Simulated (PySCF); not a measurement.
CH4ClFOSi (SMILES C[Si](O)(F)Cl), singlet, geometry from GFN2-xTB, atoms displaced at random by about 0.03 Å a coordinate.

Here is a job for PySCF.
```python
from pyscf import gto, scf, dft

mol = gto.M(
    atom='''
C     1.84330801   -0.22667337   -0.87400396
Si    0.02129330   -0.04830023   -0.33784754
O    -0.84007491   -1.24139539   -0.93378398
F    -0.58862612    1.34240420   -0.90841322
Cl   -0.24630107    0.14053668    1.69421661
H     2.30919137   -1.09600250   -0.46272046
H     2.39160732    0.65213886   -0.49333917
H     1.89394855   -0.25537320   -1.93674886
H    -1.76313604   -1.34676632   -0.84126361
''',
    basis='sto-3g',
    verbose=4,
)

mf = dft.RKS(mol)
mf.xc = 'b3lyp'
mf.kernel()
g = mf.nuc_grad_method()
grad = g.kernel()
```

Question: What does this run give for the Mulliken (on the basis functions themselves) charges in atom order, nuclear repulsion energy, HOMO energy, HOMO-LUMO gap, number of basis functions, dipole moment?

Answer: 
The Mulliken (on the basis functions themselves) charges in atom order is C1 -0.41, Si2 1.02, O3 -0.47, F4 -0.24, Cl5 -0.39, H6 0.09, H7 0.08, H8 0.09, H9 0.23 and the nuclear repulsion energy is 311.7570 Eh. The HOMO energy is -5.26 eV and the HOMO-LUMO gap comes out as 9.80 eV. The number of basis functions comes out as 37 and the dipole moment is 2.34 D.
